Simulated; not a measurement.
Problem. Name a neutral molecule of C, Cl, Si and H with ideal-gas entropy at 298 K and 1 bar (rigid rotor, harmonic PBE0-D4/def2-TZVP) between 379 and 395 J/(mol·K) and HOMO–LUMO gap (B3LYP/def2-TZVPP) between 7.40 and 7.70 eV (PBE0-D4/def2-TZVP geometry).

Solution. `Cl[SiH2]C[SiH2]Cl` (386 J/(mol·K), 7.66 eV). Other molecules can fit too; these were computed, each in one conformer that needn't be the lowest.

B3LYP here is the variant with VWN-RPA as its local correlation; programs differ in this.

Wall-clock time of a run on this molecule: PBE0-D4/def2-TZVP vibrational analysis, 90 s. It ran on one NVIDIA H100 GPU, with 2 threads (processor not recorded). Shared GPU; development build.
